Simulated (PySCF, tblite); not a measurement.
C₆H₉NSSi.
Cartesian coordinates in Å at the GFN2-xTB level; atoms count from 1:
```xyz
18
C6H9NSSi angstrom
C      3.4682   -1.4932   -0.6755
C      2.6907   -0.5956   -0.4913
C      1.7387    0.4108   -0.2948
C      1.8864    1.5040    0.3859
S      1.8608    2.8572    1.1615
Si     0.0363    0.1802   -1.1428
N     -1.1249    0.1536    0.1176
C     -0.8989   -0.4935    1.3899
C     -2.5291    0.3180   -0.1680
H      4.1706   -2.2554   -0.8313
H     -0.2914    1.3366   -1.9768
H      0.2062   -1.0380   -1.9503
H      0.1679   -0.5668    1.5845
H     -1.3303   -1.5005    1.4127
H     -1.3616    0.0949    2.1865
H     -3.0361   -0.6489   -0.2637
H     -3.0071    0.8758    0.6412
H     -2.6551    0.8672   -1.0968
```

The calculation used PBE0/pcSseg-1 in PySCF (dipole) on a GFN2-xTB geometry, gas phase.

Masses are those of the commonest isotopes; rigid-rotor values at the optimised geometry. The values belong to one conformer with, in the numbering `[CH:1]#[C:2][C:3](=[C:4]=[S:5])[SiH2:6][N:7]([CH3:8])[CH3:9]`, C2–C3–Si6–N7 120°, C3–Si6–N7–C8 -39°.

Q: Give the principal moments of inertia and the rotational constants in cm⁻¹.

A: Ia = 406.85, Ib = 578.43, Ic = 829.08 u·Å²; 505379 MHz·u·Å²/I gives 1242, 873.7 and 609.6 MHz, that is A = 0.04143, B = 0.02914, C = 0.02033 cm⁻¹.

Q: What kind of rotor is it?

A: An asymmetric top; Ray's κ = -0.165.

Q: Is it planar, by Δ = Ic − Ia − Ib?

A: Not planar: Δ = Ic − Ia − Ib = -156.20 u·Å². For a rigid frame Δ = −2 Σ m c², so Σ m c² = 78.10 u·Å² lies off the ab plane: 20.15 from hydrogen and 57.95 from heavier atoms. The atom farthest from that plane is 2.19 Å away.

Q: Give the other two planar moments, Paa and Pbb, and the rms extents of the mass along the axes.

A: Paa = Σ m a² = (Ib + Ic − Ia)/2 = 500.33 and Pbb = Σ m b² = (Ia + Ic − Ib)/2 = 328.75 u·Å². With the mass M = 155.02 u, the rms extents √(P/M) along a, b and c are 1.80, 1.46, 0.71 Å.

Q: List the rotational levels J(Ka,Kc) to J = 3 (cm⁻¹).

A: Above 0(0,0):
J = 1: 1(0,1) 0.0495, 1(1,1) 0.0618, 1(1,0) 0.0706
J = 2: 2(0,2) 0.1451, 2(1,2) 0.1519, 2(1,1) 0.1783, 2(2,1) 0.2152, 2(2,0) 0.2185
J = 3: 3(0,3) 0.2825, 3(1,3) 0.2853, 3(1,2) 0.3373, 3(2,2) 0.3636, 3(2,1) 0.3780, 3(3,1) 0.4489, 3(3,0) 0.4498
The levels of one J sum to (2J + 1)J(J + 1)(A + B + C)/3.

Q: Which lines would a microwave search look for?

A: The dipole components are |μa| = 1.82 D, |μb| = 0.12 D, |μc| = 0.39 D. Intensities carry the squares of the components, which stand as 1.00 : 0.00 : 0.05 (a : b : c). Some lines, for components of 0.1 D or more:

| type | branch | J(Ka,Kc) | MHz | lower level (cm⁻¹) |
| --- | --- | --- | --- | --- |
| b | Q | 5(1,4) ← 5(0,5) | 3435 | 0.677 |
| b | Q | 5(4,2) ← 5(3,3) | 3443 | 0.904 |
| c | R | 3(2,1) ← 2(1,1) | 5986 | 0.178 |
| a | R | 4(3,2) ← 3(3,1) | 6078 | 0.449 |
| b | R | 5(0,5) ← 4(1,4) | 6488 | 0.461 |
| a | R | 5(1,5) ← 4(1,4) | 6496 | 0.461 |
| b | R | 4(2,3) ← 3(1,2) | 6642 | 0.337 |
| b | R | 3(3,1) ← 2(2,0) | 6907 | 0.219 |
| b | R | 3(3,0) ← 2(2,1) | 7032 | 0.215 |
| c | R | 4(2,2) ← 3(1,2) | 7684 | 0.337 |

Its lowest GFN2-xTB frequency is 14i cm⁻¹, too small to tell a flat minimum from a shallow saddle. Constants of a rigid frame at the computed geometry: no zero-point averaging, no centrifugal distortion. A rigid rotor knows nothing of internal rotation, which can split or shift real lines. Quadrupole hyperfine structure (14N) is left out.

Wall time with 18 atoms in the input: PBE0/pcSseg-1 NMR shielding in PySCF, 62 s, on one thread of Arm Neoverse V1. The hosts were shared with other jobs.
